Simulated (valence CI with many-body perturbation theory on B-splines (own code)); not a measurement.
**Level structure of Fm⁶⁸⁺**

Calculated by valence CI with perturbative core correlation (CI+MBPT): four valence electrons over a frozen Dirac-Fock core [Ar] 3d10, radial functions for each j: 11 s, 11 p, 10 d, 8 f, 5 g, 2 h, with the one-electron correlation potential Σ1, the two-electron term Σ2, the three-electron term Σ3, Breit, model QED; selected CI, second order for the rest, scaled by the run's own slope (own B-spline code, finite nucleus).

The last digits are not significant, and no measured levels were compared; by estimate large intervals hold to a few tenths of a per cent, small ones and those within an open d or f shell to about a per cent. Among the levels kept, up to 610 cm⁻¹ of a level comes from second order outside the variational space, and about a tenth of that is noise between levels of different J, which matters for small intervals.

Levels 46 to 90 of 174, with energies above the lowest level, (4s^2 4p1/2^2) J=0. "Leading %" is the weight of the configuration and term that name the level; weights of strongly mixed levels are sums over their largest components and can fall short. In the jj column 3d3/2^4 stands for four electrons in 3d with j = 3/2. Lifetimes count E1, E2, E3, M1 and M2 decay at the calculated energies, and are blank where another channel may lead or the interval is too uncertain; long ones can be off by a factor of two.

```tsv
No.	Configuration	Term	J	E (× 10³ cm⁻¹)	Leading %	Second component	g	Lifetime	Leading jj
46	4s 4p2 4d	3D	3	11439	27	20 % 4s 4p2 4d 1F	1.152	88.2 fs	4s 4p1/2 4p3/2 4d3/2 (98 %)
47	4s 4p2 4d	3P	1	11448	20	16 % 4s 4p2 4d 3D	1.270	86.3 fs	4s 4p1/2 4p3/2 4d3/2 (99 %)
48	4s 4p2 4d	3D	2	11464	30	18 % 4s 4p2 4d 5P	1.352	69.3 fs	4s 4p1/2 4p3/2 4d3/2 (95 %)
49	4s 4p2 4d	3D	1	11476	39	20 % 4s 4p2 4d 5P	1.179	89.1 fs	4s 4p1/2 4p3/2 4d3/2 (99 %)
50	4s 4p2 4d	3G	3	11478	31	18 % 4s 4p2 4d 3F	1.050	91.3 fs	4s 4p1/2 4p3/2 4d3/2 (98 %)
51	4s 4p2 4d	3D	1	11637	39	24 % 4s 4p2 4d 1P	0.993	45.4 fs	4s 4p1/2 4p3/2 4d3/2 (97 %)
52	4s 4p2 4d	3F	2	11660	32	18 % 4s 4p2 4d 1D	0.994	45.7 fs	4s 4p1/2 4p3/2 4d3/2 (90 %)
53	4s 4p2 4d	3P	0	11672	70	15 % 4s 4p2 4d 1S		51.1 fs	4s 4p1/2 4p3/2 4d3/2 (84 %)
54	4s 4p2 4d	5D	4	11926	46	34 % 4s 4p2 4d 5F	1.382	20.3 ps	4s 4p1/2 4p3/2 4d5/2 (99 %)
55	4s 4p2 4d	3G	5	12055	63	36 % 4s 4p2 4d 5F	1.261	25.8 ps	4s 4p1/2 4p3/2 4d5/2 (99 %)
56	4s 4p2 4d	3P	2	12062	36	17 % 4s 4p2 4d 5P	1.371	478 fs	4s 4p1/2 4p3/2 4d5/2 (98 %)
57	4s 4p2 4d	3F	3	12129	41	24 % 4s 4p2 4d 5P	1.281	558 fs	4s 4p1/2 4p3/2 4d5/2 (98 %)
58	4s 4p2 4d	3D	3	12182	62	9 % 4s 4p2 4d 5D	1.297	379 fs	4s 4p1/2 4p3/2 4d5/2 (98 %)
59	4s2 4d2	3F	2	12186	51	23 % 4s2 4d2 1D	0.852	46.6 fs	4s^2 4d3/2^2 (76 %)
60	4s 4p2 4d	3P	1	12194	35	28 % 4s 4p2 4d 3D	1.158	619 fs	4s 4p1/2 4p3/2 4d5/2 (97 %)
61	4s 4p2 4d	1G	4	12213	39	35 % 4s 4p2 4d 3F	1.158	544 fs	4s 4p1/2 4p3/2 4d5/2 (96 %)
62	4s 4p2 4d	1D	2	12233	32	13 % 4s 4p2 4d 3F	1.039	122 fs	4s 4p1/2 4p3/2 4d5/2 (78 %)
63	4s 4p2 4d	3D	3	12268	42	26 % 4s 4p2 4d 3F	1.235	113 fs	4s 4p1/2 4p3/2 4d5/2 (98 %)
64	4s 4p2 4d	3F	4	12290	57	26 % 4s 4p2 4d 3G	1.172	171 fs	4s 4p1/2 4p3/2 4d5/2 (94 %)
65	4s 4p2 4d	3D	1	12304	38	25 % 4s 4p2 4d 1P	0.926	237 fs	4s 4p1/2 4p3/2 4d5/2 (96 %)
66	4s2 4d2	3P	0	12307	57	32 % 4s2 4d2 1S		37.9 fs	4s^2 4d3/2^2 (89 %)
67	4s 4p2 4d	3S	1	12378	29	15 % 4s 4p2 4d 3D	1.329	223 fs	4s 4p1/2 4p3/2 4d5/2 (97 %)
68	4s 4p2 4d	3P	0	12384	49	43 % 4s 4p2 4d 1S		279 fs	4s 4p1/2 4p3/2 4d5/2 (92 %)
69	4s 4p2 4d	3D	2	12395	40	25 % 4s 4p2 4d 1D	1.161	135 fs	4s 4p1/2 4p3/2 4d5/2 (95 %)
70	4s 4p2 4d	1F	3	12408	45	26 % 4s 4p2 4d 3F	1.063	128 fs	4s 4p1/2 4p3/2 4d5/2 (95 %)
71	4s 4p2 4d	3P	2	12431	43	17 % 4s 4p2 4d 3F	1.180	103 fs	4s 4p1/2 4p3/2 4d5/2 (95 %)
72	4p3 4d	3D°	2	12808	29	18 % 4p3 4d 3F°	1.027	301 fs	4p1/2^2 4p3/2 4d3/2 (92 %)
73	4p3 4d	3P°	0	12852	61	22 % 4p3 4d 5D°		248 fs	4p1/2^2 4p3/2 4d3/2 (93 %)
74	4p3 4d	3D°	1	12885	34	27 % 4p3 4d 3P°	1.081	203 fs	4p1/2^2 4p3/2 4d3/2 (96 %)
75	4s2 4d2	3F	3	12891	60	17 % 4s2 4p 4f 3F	1.044	108 fs	4s^2 4d3/2 4d5/2 (60 %)
76	4p3 4d	3F°	3	12896	27	21 % 4p3 4d 3G°	1.071	158 fs	4p1/2^2 4p3/2 4d3/2 (96 %)
77	4s2 4d2	1G	4	12907	44	22 % 4s2 4p 4f 3G	1.038	114 fs	4s^2 4d3/2 4d5/2 (55 %)
78	4s2 4d2	3P	2	12957	31	20 % 4s2 4d2 1D	1.068	89.7 fs	4s^2 4d3/2 4d5/2 (66 %)
79	4s2 4d2	3P	1	13006	93		1.476	67.8 fs	4s^2 4d3/2 4d5/2 (93 %)
80	4s2 4d2	3F	3	13022	32	28 % 4s2 4p 4f 3F	1.008	151 fs	4s^2 4p3/2 4f5/2 (63 %)
81	4s2 4p 4f	3D	2	13049	35	33 % 4s2 4p 4f 3F	0.992	204 fs	4s^2 4p3/2 4f5/2 (71 %)
82	4s2 4p 4f	3D	1	13057	97		0.505	911 fs	4s^2 4p3/2 4f5/2 (97 %)
83	4s2 4p 4f	3G	4	13128	35	28 % 4s2 4p 4f 3F	1.095	179 fs	4s^2 4p3/2 4f5/2 (48 %)
84	4s 4p 4d2	5G°	2	13217	54	34 % 4s 4p 4d2 3F°	0.531	237 fs	4s 4p1/2 4d3/2^2 (96 %)
85	4s2 4p 4f	3G	5	13249	98		1.192	1.48 ps	4s^2 4p3/2 4f7/2 (98 %)
86	4s2 4p 4f	3D	3	13252	42	36 % 4s2 4p 4f 1F	1.149	1.60 ps	4s^2 4p3/2 4f7/2 (97 %)
87	4s2 4p 4f	3F	4	13266	41	41 % 4s2 4p 4f 1G	1.132	670 fs	4s^2 4p3/2 4f7/2 (72 %)
88	4s 4p 4d2	5G°	3	13334	24	21 % 4s 4p 4d2 3F°	0.982	232 fs	4s 4p1/2 4d3/2^2 (97 %)
89	4s2 4p 4f	1D	2	13348	56	33 % 4s2 4p 4f 3D	1.056	1.27 ps	4s^2 4p3/2 4f7/2 (94 %)
90	4s 4p3	3P°	2	13371	50	19 % 4s 4p3 5S°	1.465	133 fs	4s 4p3/2^3 (99 %)
```

The run behind this took 2.6 min of wall time on one thread of Arm Neoverse V1. The host was shared with other jobs, which can slow a run.
